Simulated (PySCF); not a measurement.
Isomers of C3H10O2Si, one GFN2-xTB conformer each. Single-point energies are computed at PBE0/pcSseg-1 (PySCF, gas phase, no added dispersion term), electronic only.

**Question.** Rank them by PBE0/pcSseg-1 energy, lowest first (kcal/mol).
A. `[CH3:1][CH2:2][O:3][Si@@H:4]([CH3:5])[OH:6]` with C1–C2–O3–Si4 -176°, C2–O3–Si4–C5 59°, O3–Si4–O6–H 26°
B. `[CH3:1][CH2:2][CH2:3][SiH:4]([OH:5])[OH:6]` with C1–C2–C3–Si4 180°, C2–C3–Si4–O5 57°, C3–Si4–O5–H 151°, C3–Si4–O6–H 56°

**Answer.** B (0.0), A (5.5).

GFN2-xTB itself gives, in the same order: 0.0, 1.9. Both levels put the same isomer lowest.

**Question.** Which frontier levels, dipoles and rotational constants go with these structures?

**Answer.** 
```tsv
SMILES	HOMO (eV, PBE0/pcSseg-1)	LUMO (eV)	dipole (D)	A, B, C (MHz)
CCC[SiH](O)O	-7.83	1.20	1.45	6044, 1356, 1192
CCO[Si@@H](C)O	-7.85	1.40	1.68	5086, 1558, 1311
```

Of two timed runs behind this (PBE0/pcSseg-1 NMR shielding; inputs of 16 atoms), the shorter took 24 s of wall time and the longer 52 s, on one thread of Arm Neoverse V1 (where recorded). Some hosts were shared with other jobs.
